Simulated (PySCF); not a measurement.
Compound: 3-bromostyrene, C₈H₇Br.
Cartesian coordinates in Å at the PBE0-D3(BJ)/def2-SVP level; atoms count from 1:
```
atom  x, y, z in Å
C1     3.289    0.105   -0.553
C2     2.468   -0.927   -0.325
C3     1.012   -0.878   -0.140
C4     0.310   -2.071    0.090
C5    -1.070   -2.066    0.270
C6    -1.787   -0.873    0.227
C7    -1.090    0.315   -0.002
Br8   -2.041    1.946   -0.066
C9     0.287    0.324   -0.183
H10    2.934    1.137   -0.627
H11    4.362   -0.053   -0.677
H12    2.901   -1.931   -0.265
H13    0.861   -3.014    0.126
H14   -1.600   -3.005    0.447
H15   -2.868   -0.859    0.367
H16    0.795    1.273   -0.359
```

Method used: PySCF 2.14.0, density-fitted response routines, TDDFT PBE0/def2-SVPD, vertical, gas phase, core orbitals frozen in the response. The PBE0/def2-SVPD calculation is non-relativistic and has no spin–orbit coupling, an omission that weighs most on bromine.

Transition dipole moments from the ground state, in atomic units and in the frame of the coordinates above (overall signs are arbitrary), for the states with f of 0.002 or more among the lowest 6:

| state | E (hartree) | μx | μy | μz |
| --- | --- | --- | --- | --- |
| S1 | 0.1693 | 0.626 | 0.193 | -0.104 |
| S2 | 0.1844 | -1.556 | -0.134 | 0.220 |
| S3 | 0.2040 | 0.032 | 1.002 | -0.120 |
| S6 | 0.2181 | -1.577 | 0.410 | 0.166 |

(1) Work out the oscillator strengths.

(2) Label these states by symmetry in Cs.

(3) What angle do the transition dipoles of S1 and S3 make?

(4) What peak molar absorption coefficient would the strongest computed level give as a lone Gaussian band 0.3 eV wide at half height?

Results:

(1) f = (2/3) ΔE |μ|² with ΔE in hartree (27.2114 eV).

```
state  |μ|² (au)  |μ| (D)      f
   S1      0.441     1.69  0.050
   S2      2.486     4.01  0.306
   S3      1.020     2.57  0.139
   S6      2.683     4.16  0.390
```

(2) From a totally symmetric ground state, an allowed state transforms like the component of the dipole operator along its μ. Polarised in the mirror plane, so A′: S1, S2, S3 and S6.

(3) |cos θ| = |μa·μb| / (|μa| |μb|) = 0.34, so θ ≈ 70° (taken between 0 and 90°, since the signs are arbitrary).

(4) ε(max) = 2.175×10⁸ f / FWHM, with the width in cm⁻¹. S6: 2.175×10⁸ × 0.3902 / 2420 ≈ 35000 L mol⁻¹ cm⁻¹.

One conformer stands for the species.

The TDDFT PBE0/def2-SVPD run behind this (16 atoms in its input) needed 77 s of wall time on one thread of Arm Neoverse V1, with a peak memory of 1.2 GiB. The host was shared with other jobs, which can slow a run.
